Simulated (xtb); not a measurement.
The xtb input:
```
$ xtb mol.xyz --gfn 2 --alpb ether --json

# file mol.xyz
4

N     -0.00088861     0.00220129     0.11002386
H      0.01587655     0.93846578    -0.27548989
H      0.81249024    -0.48875726    -0.24050098
H     -0.82214652    -0.46511757    -0.25417613
```

Task: Estimate the dipole moment that GFN2-xTB with ALPB(ether) run with xtb 6.7.1 returns for this input.

Result: 1.83 D

Task: Predict the HOMO-LUMO gap from GFN2-xTB with ALPB(ether).

Result: 12.30 eV

Task: Estimate the total energy that GFN2-xTB with ALPB(ether) returns for this input.

Result: -4.429514 Ha

Task: Give the partial charges in atom order at the level GFN2-xTB with ALPB(ether).

Result: N1 -0.48, H2 0.16, H3 0.16, H4 0.16
